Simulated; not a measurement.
Charge is removed step by step from the 7s1/2 level of neutral darmstadtium, starting from [Rn] 5f14 6d9 7s1. All-electron calculation, Dirac Kohn-Sham, PBE, spin-unpolarised, spherical densities, point nucleus; open shells fill j = l - 1/2 first. Program: a radial shooting solver on a logarithmic mesh with Libxc functionals.

removed (e)  E - E(0) (eV)  eigenvalue (eV)  E minus straight line (eV)
0                    0.000           -8.119                       0.000
0.25                 2.260           -9.966                      -0.715
0.5                  4.988          -11.867                      -0.962
0.75                 8.197          -13.817                      -0.728
1                   11.900          -15.812                       0.000

Removing the whole electron costs 11.900 eV by Delta-SCF, against 8.119 eV from minus the eigenvalue at the starting occupation. Slater's transition state (half an electron removed) gives 11.867 eV. Integrating minus the eigenvalue over the occupation (Janak's theorem) gives 11.900 eV. The mean slope of the eigenvalue, de/dn, is 7.69 eV per electron.

Run times: 5 timed runs behind this took 0.25 s of wall time each, on one thread (processor not recorded).
